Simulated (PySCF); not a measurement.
Choosing a molecule for a target property.

Each SMILES stands for a single optimised conformer of the isolated species, non-relativistic unless stated; the electronic structure was computed with PySCF and density fitting.

Dipoles, sizes and rotational constants follow the conformer. The torsions of the flexible species, by atom-mapped SMILES:
- `[CH3:1][CH2:2][C:3]([F:4])([F:5])[F:6]`: C1–C2–C3–F4 -59°
- `[CH3:1][CH2:2][CH2:3][SiH2:4][C:5]([CH3:6])([CH3:7])[CH3:8]`: C1–C2–C3–Si4 180°, C2–C3–Si4–C5 180°, C3–Si4–C5–C6 61°
- `[CH3:1][C:2]#[C:3][CH2:4][N:5]([CH3:6])[GeH3:7]`: C3–C4–N5–C6 -65°

The conformers of `[SiH3]CP1CCSCC1` and `C[N+]1(C)[AlH2-][CH2]C[C@@H]1O[SiH3]` aren't listed.

Question: Wanted: lowest singlet excitation above 9 eV (TDDFT CAM-B3LYP/def2-SVPD) and vertical ionisation energy above 9 eV (ΔSCF CAM-B3LYP/def2-SVPD), at PBE0-D3(BJ)/def2-SVP geometries. Which candidate meets both?
A. `CCC[SiH2]C(C)(C)C`
B. `C1CSCCP1C[SiH3]`
C. `C[N+]1(C)[AlH2-][CH2]C[C@@H]1O[SiH3]`
D. `C(F)(CC)(F)F`

Answer: D. Computed values:
```
                             species  lowest singlet excitation  vertical ionisation energy
                     C1CSCCP1C[SiH3]                    5.54 eV                     8.45 eV
C[N+]1(C)[AlH2-][CH2]C[C@@H]1O[SiH3]                    6.54 eV                     8.82 eV
                   CCC[SiH2]C(C)(C)C                    7.42 eV                     9.48 eV
                        C(F)(CC)(F)F                    9.80 eV                    12.93 eV
```

Question: Wanted: HOMO–LUMO gap between 8.9 eV and 9.6 eV (CAM-B3LYP/def2-SVPD) and static isotropic polarisability above 110 au (CAM-B3LYP/def2-SVPD), at PBE0-D3(BJ)/def2-SVP geometries. Which candidate meets both?
A. `[SiH3]CP1CCSCC1`
B. `C[N+]1(C)[AlH2-][CH2]C[C@@H]1O[SiH3]`
C. `CCC(F)(F)F`
D. `CC#CC[N](C)[GeH3]`
E. `C(C)C[SiH2]C(C)(C)C`

Answer: B. Computed values:
```csv
species,HOMO–LUMO gap,static isotropic polarisability
CC#CC[N](C)[GeH3],8.62 eV,101.5 au
[SiH3]CP1CCSCC1,8.86 eV,131.2 au
C[N+]1(C)[AlH2-][CH2]C[C@@H]1O[SiH3],9.01 eV,124.1 au
C(C)C[SiH2]C(C)(C)C,10.14 eV,114.8 au
CCC(F)(F)F,13.08 eV,40.8 au
```

Question: Wanted: lowest triplet excitation (Tamm–Dancoff) above 7 eV (TDA CAM-B3LYP/def2-SVPD) and HOMO energy below -10 eV (CAM-B3LYP/def2-SVPD), at PBE0-D3(BJ)/def2-SVP geometries. Which candidate meets both?
A. `CCC[SiH2]C(C)(C)C`
B. `C[N+]1(C)[AlH2-][CH2]C[C@@H]1O[SiH3]`
C. `C(F)(CC)(F)F`
D. `C1CSCCP1C[SiH3]`

Answer: C. Computed values:
```
                             species  lowest triplet excitation (Tamm–Dancoff)  HOMO energy
                     C1CSCCP1C[SiH3]                                   5.11 eV     -7.74 eV
C[N+]1(C)[AlH2-][CH2]C[C@@H]1O[SiH3]                                   6.21 eV     -8.18 eV
                   CCC[SiH2]C(C)(C)C                                   7.26 eV     -8.94 eV
                        C(F)(CC)(F)F                                   9.49 eV    -11.86 eV
```

Timing: 5 timed runs behind this (TDDFT CAM-B3LYP/def2-SVPD; inputs of 11 to 26 atoms) took 1.9 to 9.9 min of wall time each (median 6.6 min), on one thread of various Arm Neoverse processors (where recorded). Some hosts were shared with other jobs.
